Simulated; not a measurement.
Computed with an electronic-structure code on PBE0-D4/def2-TZVP structures; ΔE is electronic, products minus reactants. CCSD(T)/CBS adds triple-zeta CCSD(T) − MP2 to the extrapolated MP2 energy (def2 sets, frozen cores). This one scheme is used for every species. Functionals use def2-TZVPP. One conformer a species, not always the lowest. Close contacts that the SMILES don't draw, and that count in the energies: O···B 1.68 Å in `BCO`.

Reaction (substitution at a C–C bond): `BCC(B)O` + CH₃OH → `BCOC` + `BCO`

| level | ΔE (eV) |
| --- | --- |
| r2SCAN-D4 | 0.34 |
| PBE0-D4 | 0.38 |
| CCSD/def2-TZVPP | 0.43 |
| MP2/CBS(def2) | 0.48 |

Problem. What does CCSD(T)/CBS give? (Best estimate.)

Solution. Computed: +0.46 eV. The listed levels differ from it by -0.12, -0.08, -0.03, 0.02 eV.

Largest T1 diagnostic among the species: 0.012.

In def2-TZVPP, CCSD(T) changes the Hartree–Fock value by −0.16 eV (the triples alone add −0.03 eV) and MP2 changes it by −0.14 eV. From PBE to PBE0 (25 % exact exchange), in def2-TZVPP and without D4, ΔE moves by +0.08 eV. The D4 term adds +0.05 eV with B3LYP and +0.03 eV with PBE0; it sums over pairs of atoms, weighted by their polarisabilities, and B3LYP, whose exchange is more repulsive, gets the larger term.

B3LYP here is the variant with VWN-RPA as its local correlation; programs differ in this.

CCSD(T)/CBS has its own doubt, a few kJ/mol and more with outer-core shells, so smaller differences from it don't rank the levels.

Wall-clock times of runs on species here (6 to 13 atoms): PBE0-D4/def2-TZVPP single point (4 runs), 1.2 to 3.2 s each; CCSD(T)/def2-TZVPP single point (4 runs), 6.5 s to 2 min each. They ran on 2 to 4 threads of Arm Neoverse V1 or Arm Neoverse V2 (where recorded). Some hosts were shared, so the times are rough. The program was a development build.
